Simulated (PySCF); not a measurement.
The same groups moved round the core (butadiene chloro+silyl). Isolated molecules, 0 K electronic values unless said otherwise. One relaxed conformer stands for each flexible species; it need not be the lowest. Strings in code marks are SMILES. All members: neutral, multiplicity 1. Level: TPSSh-D3(BJ)/def2-TZVP // CAM-B3LYP-D3(BJ)/def2-TZVP (PySCF), beside PBE-D3(BJ)/def2-TZVP // CAM-B3LYP-D3(BJ)/def2-TZVP (PySCF) at the same geometries.  Orbital energies are measured against the vacuum level.

```tsv
species	LUMO, PBE (eV)	LUMO, TPSSh-D3(BJ) (eV)
`[SiH3]/C=C\C=C/Cl` (C–C–C–C torsion 180°)	-2.48	-2.00
`C=C/C(Cl)=C/[SiH3]` (C–C–C–Cl torsion 0°)	-2.47	-1.98
`C=C(Cl)/C=C/[SiH3]` (Cl–C–C–C torsion 0°)	-2.43	withheld
`[SiH3]/C=C/C=C\Cl` (C–C–C–C torsion 180°)	-2.38	-1.89
`C=C/C=C(/[SiH3])Cl` (C–C–C–C torsion 180°)	-2.36	-1.87
`[SiH3]/C=C/C=C/Cl` (C–C–C–C torsion 180°)	-2.32	-1.84
`C=C/C([SiH3])=C/Cl` (C–C–C–Si torsion 0°)	-2.15	-1.65
```

Fit y = a + b·x, y being the LUMO at the first level, to the 6 complete rows by least squares, with x = the PBE value in eV. Give a, b and the rms residual, and predict the withheld value.

Means of the 6 rows: x̄ = -2.36, ȳ = -1.8717 eV. Σ(x − x̄)² = 0.0726 and Σ(x − x̄)(y − ȳ) = 0.0755, so b = 1.040 and a = ȳ − b·x̄ = 0.583 eV. The rms residual is 0.005 eV. At x = -2.43 the line gives -1.94 eV. The run for `C=C(Cl)/C=C/[SiH3]` (Cl–C–C–C torsion 0°) gave -1.93 eV, so the line is off by about 0.01 eV.

Codes: PySCF.
